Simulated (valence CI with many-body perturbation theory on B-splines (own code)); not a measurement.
## Ds78+ in brief

Level of theory: valence CI with perturbative core correlation (CI+MBPT): four valence electrons over a frozen Dirac-Fock core [Ar] 3d10, a basis of 9 s, 9 p, 8 d, 6 f, 3 g, 1 h functions for each j, with the one-electron correlation potential Σ1 (screened to all orders), the two-electron term Σ2, the three-electron term Σ3, Breit, model QED; selected single and double excitations, second order for the rest, scaled by the run's own slope (own B-spline code, finite nucleus).

No measured spectrum was set against this ion. As an estimate, large intervals hold to a few tenths of a per cent, small ones and those within an open d or f shell to about a per cent.

Levels are named by their leading jj configuration (3d3/2^4 stands for four electrons in 3d with j = 3/2), which in mixed levels can hold well under half, so a name can repeat and another be missing.

Rates and lifetimes use the calculated energies. Strong lines usually hold to 10 to 20 %, long lifetimes can be off by a factor of two.

Q: What is the ground level?

A: (4s^2 4p1/2^2) J=0, composition 67 % 4s²4p² ³P + 33 % 4s²4p² ¹S.

Q: Where does the other parity begin?

A: At (4s 4p1/2^2 4p3/2) J=2, 1054.6 eV.

Q: How well does LS coupling describe the low levels?

A: Among the lowest 20 levels the leading LS term, summed over configurations, holds 54 % on average. For single configurations the figures are 53 % in LS and 99 % in jj coupling. Terms mix most in the J = 2 level at 1527.1 eV, where the leading one holds 26 %.

Q: What are the static dipole polarisabilities of the lowest levels?

A: (4s^2 4p1/2^2) J=0 0.00223 bohr³, of which the core gives 0.000295.

Q: Name the longest-lived excited levels whose lifetime is computed, and their main decay.

A: (4s^2 4p1/2 4p3/2) J=2 at 856.8 eV lives 1.20 ns, mostly by E2 to (4s^2 4p1/2^2) J=0; (4s^2 4p1/2 4p3/2) J=1 at 850.0 eV lives 302 ps, mostly by M1 to (4s^2 4p1/2^2) J=0.

Run time: the run behind this took 48 s of wall time on one thread of Arm Neoverse V1. The host was shared with other jobs, which can slow a run.
